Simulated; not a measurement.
The dubnium ion Db+, 104 electrons, occupied as [Rn] 5f12 6d2 7s2 7p2 (not the ground configuration). All-electron calculation, Dirac Kohn-Sham, PBEsol, spin-unpolarised, spherical densities, point nucleus; open shells are shared between the two j in proportion to 2j + 1. Program: a radial shooting solver on a logarithmic mesh with Libxc functionals.

Radial electron density D(r) = 4 pi r^2 rho(r):

```
   r/bohr * D(r) (the largest magnitude, 210, reaches the edge; | marks zero)
 0.002381 |                             *
 0.002794 |                                 *
 0.003279 |                                     *
 0.003848 |                                        *
 0.004515 |                                           *
 0.005299 |                                             *
 0.006218 |                                              *
 0.007297 |                                              *
 0.008563 |                                            *
  0.01013 |                                          *
  0.01189 |                                        *
  0.01395 |                                       *
  0.01637 |                                       *
  0.01921 |                                         *
  0.02254 |                                             *
  0.02646 |                                                  *
  0.03105 |                                                     *
  0.03643 |                                                      *
  0.04275 |                                                   *
  0.05017 |                                               *
  0.05888 |                                            *
   0.0691 |                                              *
  0.08174 |                                                   *
  0.09592 |                                                      *
   0.1126 |                                                   *
   0.1321 |                                            *
    0.155 |                                     *
   0.1819 |                                    *
   0.2135 |                                        *
   0.2505 |                                        *
    0.294 |                                  *
    0.345 |                       *
   0.4048 |                 *
   0.4751 |               *
   0.5575 |               *
   0.6595 |             *
   0.7739 |          *
   0.9082 |       *
    1.066 |     *
    1.251 |   *
    1.468 |  *
    1.722 | *
    2.021 |*
    2.372 |*
    2.784 |*
    3.267 *
    3.833 *
    4.535 *
    5.321 *
    6.245 *
    7.328 *
      8.6 *
    10.09 *
```

D(r) has 5 maxima, at r = 0.00658, 0.0342, 0.0982, 0.235, 0.519 bohr, and minima at 0.0149, 0.0603, 0.171, 0.487 bohr, inside which lie 2.18, 10.68, 30.38, 64.46 electrons.

Cost: the calculation behind this needed 0.23 s on one thread (processor not recorded).
